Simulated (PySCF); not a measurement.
# A survey of ³¹P NMR shifts

Fast rotation and ring inversion assumed for equivalent nuclei, gas phase, non-relativistic Hamiltonian, one computed conformer. Geometry: GFN2-xTB; GIAO PBE0/pcSseg-1 shieldings; PySCF.

Shieldings were converted by a linear fit to measured shifts: ³¹P (scatter 18.1 ppm rms vs H3PO4, solution or neat liquid). Occasional misses reach two or three times the rms, and more in compound classes unlike the fitted ones.

**Question.** Give the ³¹P shifts of `CCCCP1(=O)CCC1`, `C=CC[P@](C)(=O)CCC`, `CC(C)[C@@H]1CC[P@@H](=O)C1`, `CP1(=O)CCCCCC1`.

**Answer.** 
```csv
compound,environment,δ (ppm)
CCCCP1(=O)CCC1,"phosphorus bonded to 3 C, O, in a 4-membered ring",28.6
C=CC[P@](C)(=O)CCC,"phosphorus bonded to 3 C, O",15.1
CC(C)[C@@H]1CC[P@@H](=O)C1,"phosphorus bonded to 2 C, O, H, in a 5-membered ring",17.6
CP1(=O)CCCCCC1,"phosphorus bonded to 3 C, O, in a 7-membered ring",15.3
```

**Question.** Order these by ³¹P shift, lowest first.
A. CC[P@@](C)(=O)C1CCC1
B. CCC(C)(C)P1(=O)CC1
C. C#Cc1cpcc2ccccc12
D. COc1cpcpc1

**Answer.** B (-43.8 ppm, phosphorus bonded to 3 C, O, in a 3-membered ring), A (19.8 ppm, phosphorus bonded to 3 C, O), C (180.0 ppm, phosphorus bonded to 2 C, in a 6-membered ring), D (237.7 ppm, phosphorus bonded to 2 C, in a 6-membered ring).

Cost: 8 timed runs behind this (PBE0/pcSseg-1 NMR shielding; inputs of 14 to 24 atoms) took 24 s to 2.9 min of wall time each (median 93 s), on one thread of Arm Neoverse N1 or Arm Neoverse V1 (where recorded). Some hosts were shared, so the times are rough.
